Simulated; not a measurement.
Removal energies from the moscovium ion Mc25+, [Hg] 5f(5/2: 6, 7/2: 4), by Delta-SCF beside the eigenvalue of the level emptied. All-electron calculation, Dirac Kohn-Sham, BLYP, spin-unpolarised, spherical densities, finite nucleus; Fermi nuclear charge, rms radius of each element as measured or else 0.836 A^(1/3) + 0.57 fm. Program: a radial shooting solver on a logarithmic mesh with Libxc functionals. Sub-shells are occupied by j as written (lower j first in brackets).

removed from                                  final configuration  Delta-SCF (eV)  -eigenvalue (eV)
5f7/2                                     [Hg] 5f(5/2: 6, 7/2: 3)          673.35            655.20
5f5/2                                     [Hg] 5f(5/2: 5, 7/2: 4)          683.29            664.91
6s1/2                       [Xe] 4f14 5d10 5f(5/2: 6, 7/2: 4) 6s1          706.47            692.03
5d5/2         [Xe] 4f14 5d(3/2: 4, 5/2: 5) 5f(5/2: 6, 7/2: 4) 6s2          890.66            871.27

Cost: 5 timed runs behind this needed 0.13 to 0.16 s of wall time each (median 0.14 s), on one thread (processor not recorded).
